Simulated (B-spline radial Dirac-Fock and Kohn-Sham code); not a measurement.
Energy-loss ionisation edge N4 (4d3/2) of Te

System: the free tellurium atom, [Kr] 4d10 5s2 5p4. Method: the first Born approximation with generalised oscillator strengths from a Dirac-Hartree-Slater potential (longitudinal and transverse terms; continuum final states only, so no white lines or fine structure). Computed with a B-spline atomic structure program. The edge is taken at 49.96 eV (orbital energy of the model).

Input of the calculation (task.json; shells as n, l, electrons):

```json
{"items": [{
  "Z": 52,
  "q": 0,
  "cfg": [[1, 0, 2], [2, 0, 2], [2, 1, 6], [3, 0, 2], [3, 1, 6], [3, 2, 10], [4, 0, 2], [4, 1, 6], [4, 2, 10], [5, 0, 2], [5, 1, 4]],
  "A": 130,
  "rrms": 4.7423,
  "do": "eels",
  "beams": [[80, 50], [80, 100], [100, 10], [100, 20], [100, 50], [120, 20], [120, 50], [200, 50], [200, 100], [300, 5], [300, 10], [300, 20], [300, 50], [300, 100]]
}]}
```

Launch: `python xray2_run.py task.json out`

Generalised oscillator strength df/dE of the whole subshell in 10⁻³ per eV, against momentum transfer:

| q (1/a₀) | 100 eV above | 125 eV above | 200 eV above | 300 eV above |
| --- | --- | --- | --- | --- |
| 0.0400 | 1.26 | 1.74 | 2.90 | 2.65 |
| 0.0527 | 1.26 | 1.75 | 2.90 | 2.65 |
| 0.0695 | 1.28 | 1.76 | 2.90 | 2.65 |
| 0.0916 | 1.30 | 1.77 | 2.90 | 2.66 |
| 0.121 | 1.34 | 1.79 | 2.91 | 2.66 |
| 0.159 | 1.41 | 1.84 | 2.92 | 2.66 |
| 0.210 | 1.52 | 1.91 | 2.94 | 2.66 |
| 0.277 | 1.73 | 2.04 | 2.97 | 2.66 |
| 0.365 | 2.08 | 2.27 | 3.02 | 2.66 |
| 0.481 | 2.68 | 2.66 | 3.11 | 2.67 |
| 0.634 | 3.70 | 3.34 | 3.29 | 2.69 |
| 0.836 | 5.38 | 4.51 | 3.61 | 2.73 |
| 1.10 | 8.00 | 6.44 | 4.23 | 2.83 |
| 1.45 | 11.6 | 9.41 | 5.45 | 3.08 |
| 1.91 | 14.7 | 12.9 | 7.75 | 3.79 |
| 2.52 | 13.8 | 13.9 | 11.1 | 5.62 |
| 3.33 | 7.73 | 8.93 | 11.5 | 8.96 |
| 4.39 | 2.59 | 3.29 | 5.62 | 8.36 |
| 5.78 | 0.820 | 0.978 | 1.80 | 3.06 |
| 7.62 | 0.284 | 0.320 | 0.500 | 0.894 |
| 10.0 | 0.0448 | 0.0530 | 0.0859 | 0.153 |
| 13.2 | 0.00311 | 0.00375 | 0.00619 | 0.0109 |
| 17.5 | 0.000685 | 0.000797 | 0.00114 | 0.00159 |
| 23.0 | 0.000269 | 0.000316 | 0.000458 | 0.000657 |
| 30.3 | 5.62e-05 | 6.62e-05 | 9.66e-05 | 0.000139 |
| 40.0 | 6.97e-06 | 8.21e-06 | 1.19e-05 | 1.71e-05 |

As q goes to zero the values tend to the optical oscillator strength. At 300 eV above the edge the largest value on this grid is at q = 3.33 per a₀; a free electron at rest would take up the loss of 350 eV at q = 5.07 per a₀, where the Bethe ridge forms once the loss is well above the edge energy.
